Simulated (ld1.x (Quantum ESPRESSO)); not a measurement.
## fluorine (F) TM: all-electron and pseudo phase curves

```json
{
 "Element": "F (Z = 9)",
 "Generator": "ld1.x (Quantum ESPRESSO) 7.5",
 "Type": "norm-conserving Troullier–Martins (Kleinman–Bylander form)",
 "Functional": "LDA (PZ)",
 "Relativity": "scalar-relativistic",
 "Frozen core": "[He]",
 "Valence charge": "7",
 "Reference configuration": "2s2 2p5",
 "Partial waves": "2s (bound): rc 0.65 bohr; 2p (bound): rc 1.80 bohr",
 "Local potential": "all-electron potential smoothed inside 1.35 bohr (lloc = -1)",
 "Core correction": "a·sin(br)/r model core inside 0.50 bohr"
}
```

The phase is arctan(r·u′/u) with u = r·R(r), unwrapped; energies in Ry, scanned from -4 to 5 Ry. A pole is an energy at which the radial function vanishes at the test radius. The pseudo phase is shifted by a multiple of π to meet the all-electron one at the reference energy, and phase errors are pseudo minus all-electron; the curves can meet again beyond the range given. Levels narrower than the energy grid can be missing from the lists of poles.

```tsv
channel	radius (bohr)	reference energy (Ry)	poles, all-electron	poles, pseudo	unbroken range about the reference energy with phases within 0.05 rad	phase error 1 Ry above the reference energy (rad)
s	1.96	-2.18	-1.82	-1.81	below 1.1	+0.005
p	1.96	-0.83	-0.38	-0.37	below 1.7	+0.007
```

Note: ghost state, extra bound levels that the all-electron valence spectrum of the same l lacks: s at -160.4 eV. A true bound ghost makes a file unfit for plane-wave use.

Phases in the s channel:

| E (Ry) | all-electron | pseudo |
| --- | --- | --- |
| -4.00 | 1.252 | 1.254 |
| -3.76 | 1.229 | 1.231 |
| -3.52 | 1.198 | 1.200 |
| -3.28 | 1.152 | 1.156 |
| -3.04 | 1.079 | 1.083 |
| -2.80 | 0.932 | 0.938 |
| -2.56 | 0.515 | 0.523 |
| -2.32 | -0.706 | -0.704 |
| -2.08 | -1.359 | -1.359 |
| -1.84 | -1.560 | -1.558 |
| -1.60 | -1.654 | -1.651 |
| -1.36 | -1.712 | -1.708 |
| -1.12 | -1.755 | -1.750 |
| -0.88 | -1.790 | -1.783 |
| -0.64 | -1.821 | -1.813 |
| -0.40 | -1.852 | -1.841 |
| -0.16 | -1.883 | -1.870 |
| 0.08 | -1.916 | -1.900 |
| 0.32 | -1.953 | -1.932 |
| 0.56 | -1.995 | -1.968 |
| 0.80 | -2.045 | -2.009 |
| 1.04 | -2.105 | -2.058 |
| 1.28 | -2.181 | -2.117 |
| 1.52 | -2.279 | -2.190 |
| 1.76 | -2.409 | -2.283 |
| 2.00 | -2.584 | -2.404 |
| 2.24 | -2.816 | -2.563 |
| 2.48 | -3.104 | -2.770 |
| 2.72 | -3.413 | -3.025 |
| 2.96 | -3.692 | -3.308 |
| 3.20 | -3.912 | -3.578 |
| 3.44 | -4.077 | -3.805 |
| 3.68 | -4.199 | -3.981 |
| 3.92 | -4.291 | -4.115 |
| 4.16 | -4.362 | -4.217 |
| 4.40 | -4.418 | -4.296 |
| 4.64 | -4.463 | -4.358 |
| 4.88 | -4.501 | -4.409 |

The calculation behind this took 1.8 s (wall time) on one thread (processor not recorded).
